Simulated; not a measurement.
input.yaml

```yaml
crystal:
  periodic: [false, false, false]
  atoms:
    - { symbol: Zr, position_ang: [-0.3051, 0.3853, 0.834] }
    - { symbol: Br, position_ang: [1.7127, -1.7123, -0.6484] }
    - { symbol: "N", position_ang: [-0.5168, 0.4753, -1.0773] }
    - { symbol: H, position_ang: [0.4196, -0.405, -1.4298] }
    - { symbol: Cl, position_ang: [1.2415, 1.5573, 2.042] }
    - { symbol: Cl, position_ang: [-1.5061, -0.9876, 2.2037] }
    - { symbol: H, position_ang: [-1.0457, 0.6869, -1.9242] }
basis:
  gaussian: { orbitals: def2-SVP }
hamiltonian:
  xc: pbe
  dispersion: d4
relax:
  f_tol: 0.15
  max_steps: 25
  restrain:
    - { distance: [3, 1], at: 1.51, k: 30.0 }
    - { distance: [0, 1], at: 4.25, k: 30.0 }
    - { distance: [3, 2], at: 2.32, k: 30.0 }
```

Launched with:

```bash
$ dft run input.yaml --threads 2 --pin off --max-ram 3072MiB --backend cpu --events-out ev --progress --plain --runs-dir out
```

Hardware: 2 threads of Arm Neoverse V2 (shared host).

Task: Roughly how long does this run take, and how much memory?

Result: 28 s, with a peak of 0.19 GiB, for 9 ionic steps.
